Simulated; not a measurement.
Reactions of CH3BrFInO (`C[O][In]([F])[Br]`).

Program: an electronic-structure code. Geometries: PBE0-D4/def2-TZVP. ΔE: electronic, gas phase. CBS: MP2 limit from def2 TZ/QZ plus the TZ coupled-cluster correction, frozen cores. This one scheme is used for every species, atoms too. For atomizations the MP2-based limit and the directly extrapolated one differ by several kJ/mol either way, and by 10 to 25 for some Ge, Se and Sn compounds, so smaller differences from it don't rank the levels. Functionals use def2-TZVPP. No spin–orbit coupling; open shells (•) take unrestricted orbitals. Spin–orbit coupling would lower the free atoms: a little for C, F, O; clearly for Br; strongly for In. def2 core potentials past Kr. Bonds to Br, In are less sure, by a few kJ/mol each and by 10 to 20 or more in all where they break to atoms, as the def2 sets lack core-valence functions. Scalar relativity is left out up to krypton. One conformer a species, not always the lowest.

| reaction | CCSD(T)/CBS(def2) (eV) |
| --- | --- |
| `C[O][In]([F])[Br]` + `[CH3][Al]([OH])[OH]` → `[CH3][In]([F])[Br]` + `C[O][Al]([OH])[OH]` | -1.15 |
| `C[O][In]([F])[Br]` → Br• + C• + F• + 3 H• + In• + O• | 27.70 |
| `C[O][In]([F])[Br]` + NH₃ → `[NH2][In]([F])[Br]` + CH₃OH | 0.06 |
| `C[O][In]([F])[Br]` + HCl → `C[O][In]([Cl])[Br]` + H–F | ? |
| `C[O][In]([F])[Br]` → `[CH2]` (triplet) + `[OH][In]([F])[Br]` | ? |
| `C[O][In]([F])[Br]` + H₂O → `[OH][In]([F])[Br]` + CH₃OH | -0.01 |
| `C[O][In]([F])[Br]` + H₂S → `C[O][In]([F])[SH]` + HBr | 0.38 |
| `C[O][In]([F])[Br]` + `C[CH2][AlH][CH3]` → `CC[CH2][AlH][CH3]` + `[OH][In]([F])[Br]` | -0.67 |
| `C[O][In]([F])[Br]` + HBr → `[F][In]([Br])[Br]` + CH₃OH | -1.12 |
| `C[O][In]([F])[Br]` + CH₄ → `[CH3][In]([F])[Br]` + CH₃OH | ? |

Q: Fill in the missing values. (Best estimate.)

A: Computed: `C[O][In]([F])[Br]` + HCl → `C[O][In]([Cl])[Br]` + H–F: -0.67 eV; `C[O][In]([F])[Br]` → `[CH2]` (triplet) + `[OH][In]([F])[Br]`: +3.87 eV; `C[O][In]([F])[Br]` + CH₄ → `[CH3][In]([F])[Br]` + CH₃OH: +0.22 eV.

Largest T1 diagnostic: 0.016, for `C[O][In]([F])[SH]`.

Wall-clock times of runs on species here (2 to 16 atoms): PBE0-D4/def2-TZVPP single point (20 runs), 0.15 to 8 s each on 2 to 4 threads; PBE0-D4/def2-TZVP vibrational analysis (20 runs), 0.8 s to 2.6 min each on 2 to 4 threads, plus one NVIDIA H100 GPU for one of the runs. They ran on various AMD EPYC, Arm Neoverse and Intel Xeon processors (where recorded). Some hosts and some GPUs were shared, and the program was a development build.
